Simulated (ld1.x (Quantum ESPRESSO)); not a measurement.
# Ho (Z = 67): PAW pseudisation with BLYP, scalar-relativistic reference atom.

ld1.x (Quantum ESPRESSO) 7.5 was run on this input:

```
&input
   title='Ho', zed=67., rel=1, dft='BLYP', iswitch=3,
   config='[Xe] 4f11 5d1 6s1 6p0',
   nld=4, rlderiv=3.55, eminld=-6.0, emaxld=5.0, deld=0.02
 /
 &inputp
   pseudotype=3, lpaw=.true., tm=.true., lloc=-1, rcloc=0.80,
   nlcc=.true., new_core_ps=.true., rcore=0.30,
   which_augfun='BESSEL', rmatch_augfun=0.45,
   file_pseudopw='Ho.UPF', file_wfcaegen='ae.wfc', file_wfcncgen='nc.wfc', file_beta='beta', file_chi='chi', file_wfcusgen='us.wfc'
 /
8
5S  1  0   2.00   0.00  1.70  2.30  0.0
6S  2  0   1.00   0.00  1.70  2.30  0.0
5P  2  1   6.00   0.00  2.40  2.80  0.0
6P  3  1   0.00   0.00  2.40  2.80  0.0
5D  3  2   1.00   0.00  2.35  3.25  0.0
5D  3  2   0.00   0.50  2.35  3.25  0.0
4F  4  3  11.00   0.00  0.50  0.65  0.0
4F  4  3   0.00   0.65  0.50  0.65  0.0
 &test
   configts(1)='4f11 5s2 5p6 5d1 6s1 6p0'
 /
```

Command:

```bash
ld1.x < Ho.in > Ho.out
```

Output (shortened: banner, matrices, multipoles, cross overlaps and the repeated all-electron block are left out):

```
Program LD1 v.7.5
     --------------------------- All-electron run ----------------------------

     Ho
     scalar relativistic calculation

     atomic number is 67.00
     dft =BLYP   lsd =0 sic =0 latt =0  beta=0.20 tr2=1.0E-14
     Exchange-correlation= BLYP
                           (   1   3   1   3   0   0   0)
     mesh =1265 r(mesh) =  99.01857 a.u. xmin = -7.00 dx = 0.01250
     1 Ry =  13.60569312 eV, c = 137.03599908

     n l     nl                  e(Ry)          e(Ha)          e(eV)
     1 0     1S 1( 2.00)     -4079.6644     -2039.8322    -55506.6621
     2 0     2S 1( 2.00)      -682.3455      -341.1728     -9283.7839
     2 1     2P 1( 6.00)      -604.4730      -302.2365     -8224.2738
     3 0     3S 1( 2.00)      -152.3423       -76.1711     -2072.7223
     3 1     3P 1( 6.00)      -128.5523       -64.2761     -1749.0425
     4 0     4S 1( 2.00)       -30.0343       -15.0172      -408.6378
     4 1     4P 1( 6.00)       -22.2061       -11.1030      -302.1290
     3 2     3D 1(10.00)       -98.3774       -49.1887     -1338.4932
     5 0     5S 1( 2.00)        -3.6397        -1.8198       -49.5205
     5 1     5P 1( 6.00)        -1.8416        -0.9208       -25.0568
     4 2     4D 1(10.00)       -11.6380        -5.8190      -158.3427
     4 3     4F 1(11.00)        -0.1740        -0.0870        -2.3677
     5 2     5D 1( 1.00)        -0.0554        -0.0277        -0.7533
     6 0     6S 1( 1.00)        -0.2647        -0.1323        -3.6011
     6 1     6P 1( 0.00)        -0.0784        -0.0392        -1.0663

     final scf error:  9.9E-15 reached in  38 iterations

     Etot =  -25234.207816 Ry,  -12617.103908 Ha, -343328.887746 eV

     Ekin =   27294.695093 Ry,   13647.347547 Ha,  371363.245324 eV
     Encl =  -61844.980567 Ry,  -30922.490283 Ha, -841443.826787 eV
     Eh   =    9858.307782 Ry,    4929.153891 Ha,  134129.110388 eV
     Exc  =    -542.230124 Ry,    -271.115062 Ha,   -7377.416672 eV

     normalization and overlap integrals

     s(1S/1S) =  1.000000  <r> =   0.0207  <r2> =    0.0006  r(max) =   0.0132
     s(2S/2S) =  1.000000  <r> =   0.0881  <r2> =    0.0092  r(max) =   0.0749
     s(2P/2P) =  1.000000  <r> =   0.0781  <r2> =    0.0074  r(max) =   0.0605
     s(3S/3S) =  1.000000  <r> =   0.2299  <r2> =    0.0604  r(max) =   0.2113
     s(3P/3P) =  1.000000  <r> =   0.2289  <r2> =    0.0607  r(max) =   0.2086
     s(4S/4S) =  1.000000  <r> =   0.5187  <r2> =    0.3038  r(max) =   0.4821
     s(4P/4P) =  1.000000  <r> =   0.5501  <r2> =    0.3443  r(max) =   0.5068
     s(3D/3D) =  1.000000  <r> =   0.2079  <r2> =    0.0507  r(max) =   0.1687
     s(5S/5S) =  1.000000  <r> =   1.2777  <r2> =    1.8415  r(max) =   1.1278
     s(5P/5P) =  1.000000  <r> =   1.5287  <r2> =    2.6726  r(max) =   1.2941
     s(4D/4D) =  1.000000  <r> =   0.5964  <r2> =    0.4130  r(max) =   0.5196
     s(4F/4F) =  1.000002  <r> =   0.8618  <r2> =    1.0584  r(max) =   0.5261
     s(5D/5D) =  1.000000  <r> =   4.0378  <r2> =   22.2033  r(max) =   2.2151
     s(6S/6S) =  1.000000  <r> =   4.1181  <r2> =   19.4608  r(max) =   3.3882
     s(6P/6P) =  1.000000  <r> =   6.3468  <r2> =   47.3073  r(max) =   4.9919

     ------------------------ End of All-electron run ------------------------

     --------------------- Generating PAW atomic setup --------------------

      Generating local potential from pseudized AE potential:
      Matching radius rcloc =   0.8000

      Local pseudo, rcloc= 0.795 Estimated cut-off energy=    39.26 Ry

      Computing core charge for nlcc:

       r > 0.30 : true rho core
      Core charge pseudized with two Bessel functions
      Integrated core pseudo-charge :  39.06
      Wfc-us  5S rcutus= 2.329  Estimated cut-off energy=    10.44 Ry
      Wfc-us  6S rcutus= 2.329  Estimated cut-off energy=    21.29 Ry
      Wfc-us  5P rcutus= 2.774  Estimated cut-off energy=    11.29 Ry
      Wfc-us  6P rcutus= 2.774  Estimated cut-off energy=    21.21 Ry
      Wfc-us  5D rcutus= 3.223  Estimated cut-off energy=    10.86 Ry
      Wfc-us  5D rcutus= 3.223  Estimated cut-off energy=    15.38 Ry
      Wfc-us  4F rcutus= 0.651  Estimated cut-off energy=   363.81 Ry
      Wfc-us  4F rcutus= 0.651  Estimated cut-off energy=   366.21 Ry

     Required augmentation: BESSEL   radius:    0.450000
     Suggested rho cutoff for augmentation: 753.87 Ry

     Estimated PAW energy = -831.084938 Ryd

     ------------------- End of pseudopotential generation -------------------

     Computing logarithmic derivative in   3.53982
     Computing logarithmic derivative in   3.53982
     Computing the partial wave expansion
     R is outside the sphere for l=    0 j= 0.00
     R is outside the sphere for l=    0 j= 0.00
     R is outside the sphere for l=    1 j= 0.00
     R is outside the sphere for l=    1 j= 0.00
     R is outside the sphere for l=    2 j= 0.00
     R is outside the sphere for l=    2 j= 0.00
     R is outside the sphere for l=    3 j= 0.00
     R is outside the sphere for l=    3 j= 0.00

     ---------------------- Testing the pseudopotential ----------------------

     Ho
     scalar relativistic calculation

     atomic number is 67.00   valence charge is 21.00
     dft = SLA  LYP  B88  BLYP   lsd =0 sic =0 latt =0  beta=0.20 tr2=1.0E-14
     mesh =1265 r(mesh) =  99.01857 xmin = -7.00 dx = 0.01250

     n l     nl             e AE (Ry)        e PS (Ry)    De AE-PS (Ry)
     4 3     4F   1(11.00)       -0.17402       -0.17423        0.00021
     1 0     5S   1( 2.00)       -3.63969       -3.64003        0.00034
     2 1     5P   1( 6.00)       -1.84164       -1.84194        0.00030
     3 2     5D   1( 1.00)       -0.05537       -0.05547        0.00010
     2 0     6S   1( 1.00)       -0.26468       -0.26475        0.00007
     3 1     6P   1( 0.00)       -0.07837       -0.07840        0.00003

     eps = 8.0E-15  iter = 24

     Etot =  -25234.207816 Ry,  -12617.103908 Ha, -343328.887746 eV
     Etotps =  -831.082564 Ry,    -415.541282 Ha,  -11307.454327 eV

     Ekin =     635.881027 Ry,     317.940514 Ha,    8651.602120 eV
     Encl =   -1251.747446 Ry,    -625.873723 Ha,  -17030.891613 eV
     Ehrt =     327.013283 Ry,     163.506642 Ha,    4449.242377 eV
     Ecxc =    -542.229429 Ry,    -271.114714 Ha,   -7377.407211 eV
     (Ecc =    -260.040922 Ry,    -130.020461 Ha,   -3538.036983 eV)

     ---------------------- End of pseudopotential test ----------------------
```

Note: ghost state, extra bound levels that the all-electron valence spectrum of the same l lacks: d at -34.5 eV (s, p not tested). A true bound ghost makes a file unfit for plane-wave use. Its overlap operator is not positive definite in a basis up to 400 Ry (lowest eigenvalue s -0.27, p -1.48), so the file is unfit for use: the generalised eigenproblem breaks down once the basis is large enough, and its test numbers describe a broken file.

Generation and configuration tests took about 1.9 s on one core of a shared server CPU.

Transferability test of the new file with ld1.x, input:

```
&input
   title='Ho', zed=67., rel=1, dft='BLYP', iswitch=2,
   config='[Xe] 4f11 5d1 6s1 6p0'
 /
 &test
   file_pseudo='Ho.UPF', nconf=8,
   configts(1)='4f11 5s2 5p6 5d1 6s1 6p0',
   configts(2)='4f11 5s2 5p6 5d0 6s2 6p0',
   configts(3)='4f11 5s2 5p6 5d0 6s1 6p0',
   configts(4)='4f11 5s2 5p6 5d0 6s0 6p0',
   configts(5)='4f11 5s1 5p6 5d0 6s2 6p0',
   configts(6)='4f11 5s2 5p6 5d0 6s0 6p1',
   configts(7)='4f11 5s2 5p6 5d0 6s0 6p2',
   configts(8)='4f9 5s2 5p6 5d0 6s0 6p0'
 /
```

```bash
ld1.x < Ho.test.in > Ho.test.out
```

Pseudopotential blocks of its output, shortened (energy terms left out):

```
     ---------------------- Testing the pseudopotential ----------------------

     n l     nl             e AE (Ry)        e PS (Ry)    De AE-PS (Ry)
     4 3     4F   1(11.00)       -0.17402       -0.17423        0.00021
     1 0     5S   1( 2.00)       -3.63969       -3.64003        0.00034
     2 1     5P   1( 6.00)       -1.84164       -1.84194        0.00030
     3 2     5D   1( 1.00)       -0.05537       -0.05547        0.00010
     2 0     6S   1( 1.00)       -0.26468       -0.26475        0.00007
     3 1     6P   1( 0.00)       -0.07837       -0.07840        0.00003

     eps = 6.7E-16  iter = 24

     Etot =  -25234.207816 Ry,  -12617.103908 Ha, -343328.887744 eV
     Etotps =  -831.082564 Ry,    -415.541282 Ha,  -11307.454320 eV

     ---------------------- End of pseudopotential test ----------------------
```

The test run then stopped with an error in new_paw_hamiltonian: “negative rho”.
